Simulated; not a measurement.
Gas-phase electronic energies from the program, PBE0-D4/def2-TZVP geometries. CCSD(T)/CBS adds triple-zeta CCSD(T) − MP2 to the extrapolated MP2 energy (def2 sets, frozen cores). This one scheme is used for every species. DFT in def2-TZVPP. Each species was taken in one conformer, which may not be the lowest.

`C[Si](C)(N)Cl` + `C=C[Si](F)(F)Cl` → `C[Si](C)(Cl)/C=C\[Si](F)(F)Cl` + NH₃  (formal exchange of groups at the Si–N bond)

CCSD(T)/CBS gives +67.6 kJ/mol.

Task: Another level gave +85.0 kJ/mol. Which?
A. PBE0-D4/def2-TZVPP
B. r2SCAN-D4/def2-TZVPP
C. BHLYP/def2-TZVPP
D. revPBE-D4/def2-TZVPP

Result: C. BHLYP 85.0, r2SCAN-D4 67.3, revPBE-D4 54.9, PBE0-D4 62.1 kJ/mol.

Largest T1 diagnostic among the species: 0.011.

From PBE to PBE0 (25 % exact exchange), in def2-TZVPP and without D4, ΔE moves by +4.3 kJ/mol. At CCSD(T), def2-SVP lies −6.2 kJ/mol from the extrapolated value and def2-TZVPP −0.9 kJ/mol. In def2-TZVPP, CCSD(T) changes the Hartree–Fock value by −28.0 kJ/mol (the triples alone add −4.9 kJ/mol) and MP2 changes it by −28.4 kJ/mol.

CCSD(T)/CBS has its own doubt, a few kJ/mol and more with outer-core shells, so smaller differences from it don't rank the levels.

Wall-clock times of runs on species here: PBE0-D4/def2-TZVP vibrational analysis (3 runs), 7.5 s to 4.1 min each. They ran on 2 to 4 threads of AMD EPYC 7R13 or Arm Neoverse V1 (where recorded). Some shared hosts; development build.
